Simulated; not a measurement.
Input (B3LYP-D3(BJ)/def2-TZVP):

Input:
```yaml
crystal:
  periodic: [false, false, false]
  atoms:
    - {symbol: F, position_ang: [-1.05949929, -0.56728552, 0.03874528]}
    - {symbol: C, position_ang: [0.00000998, 0.06957100, 0.00501485]}
    - {symbol: F, position_ang: [1.05285414, -0.57908790, 0.01088326]}
    - {symbol: H, position_ang: [0.00560992, 1.18084208, -0.02920584]}
basis:
  gaussian:
    orbitals: def2-TZVP
hamiltonian:
  xc: b3lyp
  dispersion: d3bj
total_charge: 1
relax: {f_tol: 0.002, max_steps: 150}
```

Output:

```
Functional definition: B3LYP
integrals: 0.02 GiB planned
536 factors; their error is unknown
mean field: 0.22 GiB planned
mean field evaluation 1: about -6472.4682 eV, gradient 7.4e1 eV
mean field evaluation 2: about -6461.5219 eV, gradient 1.2e2 eV
mean field evaluation 4: about -6479.0762 eV, gradient 1.8e0 eV
mean field evaluation 8: about -6479.0947 eV, gradient 4.5e-2 eV
mean field evaluation 16: about -6479.0947 eV, gradient 4.7e-5 eV
mean field -6479.09465649 eV, -238.1023369378 hartree, gradient 4.7e-5 eV, S^2 0.000000; 0 other end points of the search recorded, 0 dependent functions left out
the calculation of the forces begins
reference -6479.09479813 eV, -238.1023421430 hartree; 12, 12 occupied and 87, 87 virtual orbitals, 536 factors
relax step   1: F+E_penalty+E_count = -6479.14318243 eV  Δ(F+E_penalty+E_count) = +0.000e0 eV  max|allowed force component| = 4.740e-1 eV/Å  Δτ_max = 0.0000 Å  (28 SCF iters, accepted)
these checks for a lower state are left out or cut short: starts, cluster_reference, orbital_swaps, neighbouring_geometries, increment
integrals: 0.02 GiB planned
536 factors; their error is unknown
mean field: 0.22 GiB planned
mean field -6479.09902829 eV, -238.1024975988 hartree, gradient 2.7e-5 eV, S^2 0.000000; 0 other end points of the search recorded, 0 dependent functions left out
the calculation of the forces begins
reference -6479.09916970 eV, -238.1025027953 hartree; 12, 12 occupied and 87, 87 virtual orbitals, 536 factors
relax step   2: F+E_penalty+E_count = -6479.14756978 eV  Δ(F+E_penalty+E_count) = -4.387e-3 eV  max|allowed force component| = 1.433e-1 eV/Å  Δτ_max = 0.0098 Å  (31 SCF iters, accepted)
these checks for a lower state are left out or cut short: starts, cluster_reference, orbital_swaps, neighbouring_geometries, increment
integrals: 0.02 GiB planned
536 factors; their error is unknown
mean field: 0.22 GiB planned
mean field -6479.09968388 eV, -238.1025216912 hartree, gradient 2.7e-5 eV, S^2 0.000000; 0 other end points of the search recorded, 0 dependent functions left out
the calculation of the forces begins
reference -6479.09982520 eV, -238.1025268847 hartree; 12, 12 occupied and 87, 87 virtual orbitals, 536 factors
relax step   3: F+E_penalty+E_count = -6479.14823256 eV  Δ(F+E_penalty+E_count) = -6.628e-4 eV  max|allowed force component| = 4.695e-2 eV/Å  Δτ_max = 0.0053 Å  (30 SCF iters, accepted)
these checks for a lower state are left out or cut short: starts, cluster_reference, orbital_swaps, neighbouring_geometries, increment
integrals: 0.02 GiB planned
536 factors; their error is unknown
mean field: 0.22 GiB planned
mean field evaluation 32: about -6479.0874 eV, gradient 1.4e-4 eV
mean field -6479.09972167 eV, -238.1025230800 hartree, gradient 2.6e-5 eV, S^2 0.000000; 0 other end points of the search recorded, 0 dependent functions left out
the calculation of the forces begins
reference -6479.09986304 eV, -238.1025282749 hartree; 12, 12 occupied and 87, 87 virtual orbitals, 536 factors
relax step   4: F+E_penalty+E_count = -6479.14826923 eV  Δ(F+E_penalty+E_count) = -3.667e-5 eV  max|allowed force component| = 3.578e-3 eV/Å  Δτ_max = 0.0010 Å  (32 SCF iters, accepted)
these checks for a lower state are left out or cut short: starts, cluster_reference, orbital_swaps, neighbouring_geometries, increment
integrals: 0.02 GiB planned
536 factors; their error is unknown
mean field: 0.22 GiB planned
mean field -6479.09972185 eV, -238.1025230864 hartree, gradient 2.7e-5 eV, S^2 0.000000; 0 other end points of the search recorded, 0 dependent functions left out
the calculation of the forces begins
reference -6479.09986321 eV, -238.1025282812 hartree; 12, 12 occupied and 87, 87 virtual orbitals, 536 factors
relax step   5: F+E_penalty+E_count = -6479.14826958 eV  Δ(F+E_penalty+E_count) = -3.542e-7 eV  max|allowed force component| = 4.318e-4 eV/Å  Δτ_max = 0.0001 Å  (32 SCF iters, accepted)
integrals: 0.02 GiB planned
536 factors; their error is unknown
mean field: 0.22 GiB planned
mean field evaluation 64: about -6479.0997 eV, gradient 3.9e-4 eV
mean field -6479.09972185 eV, -238.1025230864 hartree, gradient 2.6e-5 eV, S^2 0.000000; 1 other end points of the search recorded, 0 dependent functions left out
the calculation of the forces begins
reference -6479.09986321 eV, -238.1025282812 hartree; 12, 12 occupied and 87, 87 virtual orbitals, 536 factors
Total energy: -6479.14841094 eV, -238.1043123776 hartree
Atom 0 at    -1.060728    -0.559398     0.038518 Å, force    -0.000234    -0.000145     0.000008 eV/Å
Atom 1 at    -0.000034     0.069070     0.005034 Å, force    -0.000051     0.000432    -0.000013 eV/Å
Atom 2 at     1.054137    -0.571128     0.010621 Å, force     0.000276    -0.000164     0.000001 eV/Å
Atom 3 at     0.005600     1.165496    -0.028736 Å, force     0.000009    -0.000124     0.000004 eV/Å
Dipole moment:     0.002732     0.531378    -0.016366 e Å
```
